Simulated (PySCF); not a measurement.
Two-dimensional NMR puzzle

Compound of formula C5H4O2. Correlations simulated from computed shifts and couplings:

HSQC (one-bond C–H):
| δH | δC | ¹J(C,H) (Hz) |
| --- | --- | --- |
| 7.64 | 165.4 | 204 |
| 7.26 | 152.7 | 169 |
| 6.20 | 125.6 | 180 |
| 6.02 | 112.5 | 180 |

COSY cross peaks (|J| ≥ 2 Hz):
| δH | δH | abs. J (Hz) | bonds |
| --- | --- | --- | --- |
| 7.64 | 7.26 | 2.1 | 4 |
| 7.64 | 6.02 | 6.0 | 3 |
| 7.26 | 6.20 | 10.7 | 3 |
| 7.26 | 6.02 | 7.1 | 3 |

HMBC (two and three bonds, |J| ≥ 2.5 Hz):
| δH | δC [abs. J in Hz] |
| --- | --- |
| 7.64 | 165.5 [7.2], 152.7 [8.6], 112.5 [8.6] |
| 7.26 | 165.5 [11.7], 165.4 [8.6] |
| 6.20 | 165.5 [5.2], 112.5 [8.6] |
| 6.02 | 165.4 [7.6], 125.6 [7.3] |

Carbons without hydrogens: δ 165.5.

PySCF calculation with geometry from PBE0-D3(BJ)/def2-SVP, σ from GIAO-B3LYP/pcSseg-2 and B3LYP/pcJ-1 coupling constants (without the spin–dipole term); one computed conformer, relativity neglected, gas phase.

δ = σ(ref) − σ, references computed at the same level: ¹H (σ = 31.39 ppm), ¹³C (σ = 179.19 ppm) against TMS.

Exchangeable hydrogens are left out of these lists, and C,H couplings along chains are those of one rotamer, so weak HMBC peaks may be missing or extra.

Work out the connectivity.

## Answers

`InChI=1S/C5H4O2/c6-5-3-1-2-4-7-5/h1-4H`.

Atoms are numbered as in `[O:1]=[c:2]1[cH:3][cH:4][cH:5][cH:6][o:7]1`; H(Xn) means a hydrogen on atom n.

δC 165.5 is C2, a ring carbonyl carbon. δC 165.4 is C6, a unsaturated ring CH (δH 7.64). δC 152.7 is C4, a unsaturated ring CH (δH 7.26). δC 125.6 is C3, a unsaturated ring CH (δH 6.20). δC 112.5 is C5, a unsaturated ring CH (δH 6.02). HMBC from δH 7.64 reaches the proton-free carbon C2. HMBC from δH 7.26 reaches the proton-free carbon C2. HMBC from δH 6.20 reaches the proton-free carbon C2. COSY links 7.64–7.26, 7.64–6.02, 7.26–6.20, 7.26–6.02.

The data come from this structure; uniqueness wasn't tested.

Unscaled 3J(H,H) at this level run about 10 % above measured values. Shifts are as computed. Against solution values, carbons near 30 ppm lie about +3 ppm off and those near 130 ppm about +8 ppm. Of 1211 compounds with measured shifts, 218 miss one by over three times the rms of a fit or turn the order of signals round; such compounds aren't used in these exercises.

Wall times with 11 atoms in the input: B3LYP/pcJ-1 indirect spin-spin coupling, 26 s; B3LYP/pcSseg-2 NMR shielding, 42 s. They ran on one thread (processor not recorded). This isn't a like-for-like benchmark.
